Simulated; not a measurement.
The numbers below are computed, except where a source is named.
Question: The polonium ion Po6+ is in [Xe] 4f14 5d10. Code: a radial shooting solver on a logarithmic mesh with Libxc functionals. Model: Dirac Kohn-Sham, BLYP, spin-unpolarised, spherical densities, finite nucleus; Fermi nuclear charge, rms radius of each element as measured or else 0.836 A^(1/3) + 0.57 fm. Sub-shells are occupied by j as written (lower j first in brackets). One electron is removed from 5p3/2, 5p1/2, 5d5/2, 5d3/2 in turn, with full relaxation. Which removal costs least, and what does each cost?

Answer: 5d5/2 108.61 eV; 5d3/2 112.46 eV; 5p3/2 178.27 eV; 5p1/2 206.38 eV. The 5d5/2 electron leaves first.

Timing: 5 timed runs behind this needed 0.12 s of wall time each, on one thread (processor not recorded).
